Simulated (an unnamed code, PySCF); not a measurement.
Gas-phase reaction 2 R1 → P1, each structure at its B3LYP-D3(BJ)/def2-SVP stationary point, reached from a drawn start (curvature not checked).
R1, H3O3Sn (SMILES [OH][Sn]([OH])[OH]) (charge 0, multiplicity 2):
```tsv
atom	x (Å)	y (Å)	z (Å)
O	-1.0759	-1.2177	-0.8753
Sn	-0.3655	-0.1206	0.6596
O	-0.4577	1.7879	0.0174
O	1.6041	-0.5446	0.7288
H	-1.7743	-0.7407	-1.3509
H	0.2975	2.3021	0.3441
H	1.7719	-1.4663	0.4763
```
P1, H6O6Sn2 (charge 0, multiplicity 1):
```xyz
14

O     -2.16208     1.50249    -1.02433
Sn    -1.39067    -0.07330    -0.08393
O     -2.00101    -1.68893    -1.07401
O     -2.24834    -0.14650     1.71081
Sn     1.39128     0.07300     0.08388
O      2.24736     0.15313    -1.71141
O      2.16514    -1.50429     1.01972
O      1.99885     1.68597     1.07979
H     -2.76606     1.98133    -0.43608
H     -2.49185    -1.43018    -1.86912
H     -2.74659    -0.97212     1.81142
H      2.74693     0.97839    -1.80836
H      2.76549    -1.98405     0.42848
H      2.49155     1.42506     1.87303
```

P less R. No zero-point or thermal terms; singlets are restricted closed shells; open shells are unrestricted; no spin–orbit coupling. One arrangement of each flexible species, with no search for the lowest.

Correlated levels freeze the cores. In cc and def2 sets filled d and f shells under p-block atoms count as core. CBS: X⁻³ extrapolation of the correlation energy, Hartree–Fock from the larger set.

Programs: unnamed code; PySCF for the D3/D4 terms. All values are computed, each at the level named. Elements past Kr take the def2 small-core potentials, without spin–orbit coupling.

Q: One of these levels gives -57.54 kcal/mol for the reaction energy. Which one is it?
A) PBE0-D3(BJ)/def2-TZVPPD
B) r2SCAN-D4/def2-TZVPPD
C) BLYP-D3(BJ)/def2-TZVPPD
D) MP2/CBS(def2-TZVPPD, def2-QZVPPD)

A: D, MP2/CBS(def2-TZVPPD, def2-QZVPPD). The others give -39.80 (BLYP-D3(BJ)/def2-TZVPPD), -46.70 (r2SCAN-D4/def2-TZVPPD), -51.34 (PBE0-D3(BJ)/def2-TZVPPD)
